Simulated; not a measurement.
`C[SiH2][Si](F)(F)F` + `BN` → `BN[SiH2]C` + `F[SiH](F)F` at 500 K and 1 bar (cleavage of the Si–Si bond).

Gas-phase electronic energies from the program, PBE0-D4/def2-TZVP geometries. CCSD(T)/CBS is the MP2 limit (def2-TZVPP, def2-QZVPP) plus CCSD(T) − MP2 in def2-TZVPP, frozen cores. This one scheme is used for every species. Each species was taken in one conformer, which may not be the lowest.

```tsv
species	CCSD(T)/CBS energy (Eh)	H − E (kJ/mol)	S (J/(mol·K))
`C[SiH2][Si](F)(F)F`	-918.81998	223.1	466.6
`BN`	-81.93499	148.8	257.4
`BN[SiH2]C`	-411.50828	288.8	398.4
`F[SiH](F)F`	-589.26725	75.7	315.5
```

H − E and S are ideal-gas, rigid-rotor, harmonic terms from PBE0-D4/def2-TZVP, for one conformer and one mirror image of each species. 1 Eh = 2625.50 kJ/mol, R = 8.31446 J/(mol·K).

By hand: ΔE, ΔH, ΔS and ΔG.

ΔE = (-411.50828) + (-589.26725) − (-918.81998) − (-81.93499) = -0.02056 Eh = -54.0 kJ/mol. Δ(H − E) = 288.8 + 75.7 − 223.1 − 148.8 = -7.4, so ΔH = -61.4 kJ/mol. ΔS = 398.4 + 315.5 − 466.6 − 257.4 = -10.1 J/(mol·K). ΔG = -61.4 − 500 × (-10.1)/1000 = -56.4 kJ/mol.

By hand: the equilibrium constant, and the temperature at which ΔG would vanish if ΔH and ΔS stayed fixed.

log₁₀ K = −ΔG/(RT ln 10) = 5.9. ΔG = 0 at ΔH/ΔS = 6079 K, far beyond where these terms or the molecules hold.

The number of gas molecules stays the same, so ΔS is small and ΔH decides. A doubt of 5 kJ/mol in ΔE shifts log₁₀ K by 0.5 here. Other conformers and mirror images would add mixing entropy, several J/(mol·K) or more a flexible species. Modes under 60 cm⁻¹, often nearly free rotors, make the harmonic entropy too high. These are equilibria of isolated gas molecules and say nothing of rates. Largest T1 diagnostic: 0.012 (customary marks: 0.02 for closed shells, 0.045 for open ones).

Wall times of runs on species here (5 to 12 atoms): PBE0-D4/def2-TZVPP single point (4 runs), 0.65 to 5 s each on 2 to 4 threads; CCSD(T)/def2-QZVPP single point (2 runs), 17 to 18 s each on 2 threads, plus one NVIDIA H100 GPU for one of the runs; MP2/def2-QZVPP single point (2 runs), 6.5 to 32 s each on 2 to 4 threads; PBE0-D4/def2-TZVP vibrational analysis (4 runs), 9 s to 4.8 min each on 2 to 4 threads. The processor wasn't recorded. Some GPUs were shared, so the times are rough. The program was a development build.
